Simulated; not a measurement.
Consider the redistribution: `[F][GaH][SH]` + `O[SiH2]CBS` → `[F][Ga]([SH])[SH]` + `BC[SiH2]O`.

Calculated with an electronic-structure code (gas phase, PBE0-D4/def2-TZVP geometries, no zero-point term in ΔE). CCSD(T)/CBS is the MP2 limit (def2-TZVPP, def2-QZVPP) plus CCSD(T) − MP2 in def2-TZVPP, frozen cores. Functionals use def2-TZVPP. B3LYP here is the variant with VWN-RPA as its local correlation; programs differ in this. For Ga outer-core shells are correlated without core-valence functions, which leaves a few kJ/mol of doubt a bond. Scalar relativity is left out up to krypton. One conformer a species, not always the lowest.

| level | ΔE (kJ/mol) | difference from CCSD(T)/CBS |
| --- | --- | --- |
| PBE-D4 | 21.6 | 10.8 |
| r2SCAN-D4 | 17.0 | 6.2 |
| PBE0-D4 | 17.0 | 6.2 |
| B3LYP-D4 | 14.0 | 3.2 |
| ωB97X-V | 14.0 | 3.2 |
| ωB97M-V | 15.1 | 4.3 |
| B2PLYP | 11.4 | 0.6 |
| PBE | 20.2 | 9.4 |
| r2SCAN | 16.4 | 5.6 |
| PBE0 | 15.8 | 5.0 |
| B3LYP | 11.8 | 1.0 |
| HF/def2-TZVPP | -2.7 | -13.5 |
| MP2/def2-TZVPP | 11.8 | 1.0 |
| SCS-MP2/def2-TZVPP | 9.2 | -1.6 |
| CCSD/def2-TZVPP | 9.8 | -1.0 |
| CCSD(T)/def2-TZVPP | 12.1 | 1.3 |
| HF/def2-QZVPP | -2.2 | -13.0 |
| MP2/def2-QZVPP | 11.1 | 0.3 |
| SCS-MP2/def2-QZVPP | 8.8 | -2.0 |
| HF/CBS(def2) | -2.1 | -12.9 |
| MP2/CBS(def2) | 10.4 | -0.4 |
| CCSD/CBS(def2) | 8.4 | -2.4 |
| CCSD(T)/CBS | 10.8 | 0 |

Largest T1 diagnostic among the species: 0.014.

From PBE to PBE0 (25 % exact exchange), in def2-TZVPP and without D4, ΔE moves by −4.4 kJ/mol. In def2-TZVPP, CCSD(T) changes the Hartree–Fock value by +14.8 kJ/mol (the triples alone add +2.3 kJ/mol) and MP2 changes it by +14.4 kJ/mol.

CCSD(T)/CBS has its own doubt, a few kJ/mol and more with outer-core shells, so smaller differences from it don't rank the levels.

Wall times of runs on species here (5 to 12 atoms): PBE-D4/def2-TZVPP single point (4 runs), 1.1 to 3 s each; B3LYP-D4/def2-TZVPP single point (4 runs), 2.1 to 4.6 s each; wB97X-V/def2-TZVPP single point (4 runs), 3.1 to 8 s each; MP2/def2-QZVPP single point (3 runs), 8 to 22 s each; PBE0-D4/def2-TZVP relaxation (4 runs), 16 to 50 s each; PBE0-D4/def2-TZVP vibrational analysis (3 runs), 51 s to 2.2 min each. They ran on 2 to 4 threads of various AMD EPYC and Arm Neoverse processors (where recorded). Some hosts were shared with other jobs. The program was a development build.
